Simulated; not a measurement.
Cf74+, 24 electrons, occupied as [Ar] 3d6. Method: scalar-relativistic Kohn-Sham, exchange-only LDA, spin-polarised, spherical densities, point nucleus; open shells are filled with parallel spins first (spin-orbit coupling, left out, can overturn this in heavy ions); computed with a radial shooting solver on a logarithmic mesh with Libxc functionals.

Normalised radial functions P(r) = r R(r), r in bohr:

r	3s up	3p up
0.001351	0.8424	0.0455
0.001676	0.9380	0.0637
0.002064	1.0291	0.0881
0.002562	1.1167	0.1229
0.003179	1.1884	0.1710
0.003946	1.2320	0.2366
0.004897	1.2317	0.3252
0.006029	1.1720	0.4378
0.007483	1.0275	0.5889
0.009287	0.7786	0.7789
0.01153	0.4116	1.0078
0.01431	-0.0712	1.2663
0.01775	-0.6389	1.5296
0.02186	-1.1981	1.7442
0.02713	-1.6738	1.8562
0.03367	-1.8820	1.7614
0.04179	-1.6568	1.3632
0.05186	-0.9032	0.6061
0.06437	0.3099	-0.4633
0.07925	1.6413	-1.6049
0.09836	2.7486	-2.5859
0.1221	3.1590	-3.0201
0.1515	2.7554	-2.7548
0.188	1.8368	-1.9656
0.2334	0.9102	-1.0666
0.2873	0.3339	-0.4369
0.3566	0.0785	-0.1183
0.4426	0.0111	-0.0200

3s up: eigenvalue -11872.2 eV, 2 radial nodes at r = 0.0139, 0.0612 bohr, <r> = 0.130 bohr, 90 % of the charge inside 0.190 bohr. 3p up: eigenvalue -10484.6 eV, 1 radial node at r = 0.0590 bohr, <r> = 0.134 bohr, 90 % of the charge inside 0.199 bohr.

The calculation behind this took 0.15 s (wall time) on one thread (processor not recorded).
